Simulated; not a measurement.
Reactions of `[OH][Al-]1([F])[O]C(C(F)(F)F)=CC(C(F)(F)F)=[O+]1`.

Computed with an electronic-structure code on PBE0-D4/def2-TZVP structures; ΔE is electronic, products minus reactants. CCSD(T)/CBS adds triple-zeta CCSD(T) − MP2 to the extrapolated MP2 energy (def2 sets, frozen cores). This one scheme is used for every species, atoms too. No spin–orbit coupling; open shells (•) take unrestricted orbitals. Spin–orbit coupling would lower the free atoms: a little for Al, C, F, O. def2 core potentials past Kr. Bonds to Sn are less sure, by a few kJ/mol each and by 10 to 20 or more in all where they break to atoms, as the def2 sets lack core-valence functions. One conformer a species, not always the lowest.

Task: Order these by ΔE at CCSD(T)/CBS, lowest first. (An estimate is asked.)
A. `[OH][Al-]1([F])[O]C(C(F)(F)F)=CC(C(F)(F)F)=[O+]1` + H₂O → `[OH][Al-]1([OH])[O]C(C(F)(F)F)=CC(C(F)(F)F)=[O+]1` + H–F
B. `[OH][Al-]1([F])[O]C(C(F)(F)F)=CC(C(F)(F)F)=[O+]1` + `[OH][Sn][Cl]` → `FC(F)(F)C1=CC(C(F)(F)F)=[O+][Sn-]([Cl])[O]1` + `[OH][Al]([OH])[F]`
C. `[OH][Al-]1([F])[O]C(C(F)(F)F)=CC(C(F)(F)F)=[O+]1` + `[OH][Sn][OH]` → `[OH][Sn-]1[O]C(C(F)(F)F)=CC(C(F)(F)F)=[O+]1` + `[OH][Al]([OH])[F]`
D. `[OH][Al-]1([F])[O]C(C(F)(F)F)=CC(C(F)(F)F)=[O+]1` + H–F → `FC(F)(F)C1=CC(C(F)(F)F)=[O+][Al-]([F])([F])[O]1` + H₂O
E. `[OH][Al-]1([F])[O]C(C(F)(F)F)=CC(C(F)(F)F)=[O+]1` → Al• + 5 C• + 7 F• + 2 H• + 3 O•
F. `[OH][Al-]1([F])[O]C(C(F)(F)F)=CC(C(F)(F)F)=[O+]1` + HCl → `FC(F)(F)C1=CC(C(F)(F)F)=[O+][Al-]([F])([Cl])[O]1` + H₂O

Result: D (-10.9 kcal/mol), F (-5.4 kcal/mol), B (+7.5 kcal/mol), C (+10.7 kcal/mol), A (+14.0 kcal/mol), E (+1994.2 kcal/mol).

Largest T1 diagnostic: 0.018, for Al•.

Wall times of runs on species here (2 to 19 atoms): PBE0-D4/def2-TZVP relaxation (12 runs), 0.65 to 30 s each on 2 to 11 threads, plus one NVIDIA H100 GPU for 6 of the runs; PBE0-D4/def2-TZVP vibrational analysis (7 runs), 0.8 s to 1.9 min each on 2 to 11 threads, plus one NVIDIA H100 GPU for one of the runs. They ran on AMD EPYC 7R13 or Arm Neoverse V2 (where recorded). Some hosts were shared with other jobs. The program was a development build.
